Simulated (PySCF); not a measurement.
## Exercise with solution: oscillator strength and radiative lifetime

Al(H)3(OMe2) (C2H9AlO), SMILES COC.[AlH3] (of its parts, which are bonded in the computed structure), neutral, multiplicity 1.

Geometry: B3LYP-D3(BJ)/def2-SVP. The structure was generated by enumeration; whether it is a known compound was not checked.

PySCF with TDA-PBE/def2-SVPD puts the first singlet state with f over 0.02 at 6.93 eV (vertical), with the transition dipole (-0.052, 0.682, 0.000) in atomic units.

**Question.** Find the oscillator strength, the wavelength and the radiative lifetime that this transition would have in vacuum if emission retraced absorption.

**Answer.** 
|μ|² = 0.4678 au, so |μ| = 1.74 D. ΔE = 6.93/27.211 = 0.2547 hartree. f = (2/3) ΔE |μ|² = 0.079 (the program prints 0.079).
λ = 1239.84/6.93 = 179 nm; ν = 55894 cm⁻¹.
Einstein's coefficient A = 0.6670 ν² f s⁻¹ (ν in cm⁻¹) = 1.7e8 s⁻¹, so τ = 1/A = 6.0 ns. This state is S8; the lower singlets have f = 0.010, 0.011, 0.016, 0.020, 0.004, 0.002, 0.013. The figure is the radiative limit of this one transition; relaxation, internal conversion, crossing to triplets and a medium change what is measured.
